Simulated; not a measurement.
The numbers below are computed, except where a source is named.
Question: All-electron atom: the berkelium ion Bk4+ in [Rn] 5f7. Level of theory: scalar-relativistic Kohn-Sham, PBEsol, spin-polarised, spherical densities, point nucleus; open shells are filled with parallel spins first (spin-orbit coupling, left out, can overturn this in heavy ions) (a radial shooting solver on a logarithmic mesh with Libxc functionals). Some entries of the table are withheld. Estimate them.

orbital,occ.,eigenvalue (eV),r(max) (bohr),<1/r> (bohr^-1)
1s down,1,-132376.2,0.007336,136.1
1s up,1,-132376.2,0.007336,136.1
2s up,1,-25302.19,0.04437,32.07
2s down,1,-25302.15,0.04437,32.07
2p up,3,-20582.51,0.03858,25.85
2p down,3,-20582.47,0.03858,25.85
3s up,1,-6530.160,0.1261,11.75
3s down,1,-6529.223,0.1261,11.75
3p up,3,-5237.824,0.1304,10.02
3p down,3,-5236.836,0.1303,10.02
3d up,5,-4214.649,0.1068,9.235
3d down,5,-4213.863,0.1068,9.236
4s up,1,-1748.264,0.2800,5.141
4s down,1,-1747.631,0.2800,5.140
4p up,3,-1327.452,0.3022,4.447
4p down,3,-1326.904,0.3022,4.447
4d up,5,-938.2911,0.3047,4.015
4d down,5,-937.6813,0.3048,4.015
4f up,7,-537.3521,0.2618,3.677
4f down,7,-536.4231,0.2619,3.678
5s up,1,-433.7159,0.5739,2.358
5s down,1,-430.7624,0.5729,2.367
5p up,3,-300.4234,0.6411,2.014
5p down,3,-296.6555,0.6396,2.022
5d up,5,-169.3405,0.7174,1.690
5d down,5,-164.9194,0.7149,1.697
6s up,1,-99.2063,1.195,1.031
6s down,1,-95.2478,1.200,1.017
6p up,3,-65.6108,1.423,0.8277
6p down,3,-62.7323,1.439,0.8098
5f up,7,(1),0.8822,1.185
5f down,0,(2),0.8805,1.169

Answer: 
(1) 5f up eigenvalue (eV): -49.3147
(2) 5f down eigenvalue (eV): -44.9418

Run time: the calculation behind this needed 0.36 s (wall time) on one thread (processor not recorded).
